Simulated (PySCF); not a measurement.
This PySCF input asks for the NMR shieldings of SMILES C(O/C=[C](/[GeH2][C]#C)F)C, C₆H₉FGeO; the geometry comes from GFN2-xTB.

```python
import basis_set_exchange as bse
import numpy as np
from pyscf import gto, dft
from pyscf.prop import nmr

atoms = """
C     3.759816   -1.172547    0.888266
C     3.299006   -0.640934   -0.087387
Ge    2.583280    0.185692   -1.638175
C     0.663698    0.323536   -1.399418
F     0.022492    0.912635   -2.447235
C    -0.022912   -0.106058   -0.342719
O    -1.359136   -0.006059   -0.202344
C    -1.906007   -0.554598    0.982747
C    -3.409764   -0.339653    0.953379
H     4.166966   -1.635362    1.742359
H     3.204755    1.539703   -1.810436
H     2.911452   -0.652021   -2.838256
H     0.540196   -0.568146    0.462612
H    -1.671879   -1.627470    1.036323
H    -1.463376   -0.059915    1.859143
H    -3.630187    0.722170    0.889586
H    -3.837274   -0.833596    0.085342
H    -3.859886   -0.745819    1.854557
"""
names = dict.fromkeys(["C", "Ge", "F", "O", "H"], "pcSseg-1")
basis = {el: gto.basis.parse(bse.get_basis(n, elements=[el], fmt="nwchem")) for el, n in names.items()}
mol = gto.M(atom=atoms, basis=basis, charge=0, verbose=0)
mf = dft.RKS(mol, xc="PBE0")
mf.grids.level = 2
mf.grids.alignment = dft.numint.BLKSIZE   # the property module wants whole blocks of grid points
mf.conv_tol = 1e-9
mf.kernel()

calc = nmr.RKS(mf)   # GIAO
C = mf.mo_coeff
Co = C[:, mf.mo_occ > 0]
resp = mf.gen_response(singlet=True, hermi=2)
def vind(x):   # induced exchange potential for any number of trial vectors
    d = np.einsum("pi,xij,qj->xpq", C, 2 * x.reshape(-1, C.shape[1], Co.shape[1]), Co, optimize=True)
    return np.einsum("xpq,pi,qj->xij", resp(d - d.transpose(0, 2, 1)), C, Co, optimize=True).ravel()
mo1, _ = nmr.rhf.solve_mo1(calc, with_cphf=vind)
sigma = calc.kernel(mo1)
for i, s in enumerate(sigma):   # ppm
    print("%2d %-2s %9.2f" % (i, mol.atom_pure_symbol(i), np.trace(s) / 3))
```

**Question.** What does it print?

**Answer.** 
```
 0 C      81.94
 1 C     102.47
 2 Ge   1543.78
 3 C      39.95
 4 F     333.34
 5 C      40.43
 6 O     220.76
 7 C     116.15
 8 C     169.48
 9 H      29.87
10 H      27.10
11 H      27.08
12 H      25.65
13 H      27.80
14 H      27.80
15 H      30.12
16 H      30.11
17 H      30.72
```

These numbers come from an equivalent density-fitted implementation of the same equations, which agrees with the script to about 0.01 ppm for H and up to a few tenths of a ppm for heavy atoms, so last digits may differ.

Relativistic effects, spin–orbit coupling among them, are left out; they matter for Ge and for the light atoms bonded to it.

Size and cost of the density-fitted run: 222 basis functions, 89 s wall time on 1 thread of an Arm Neoverse N1, shared host; peak memory 1.1 GiB.
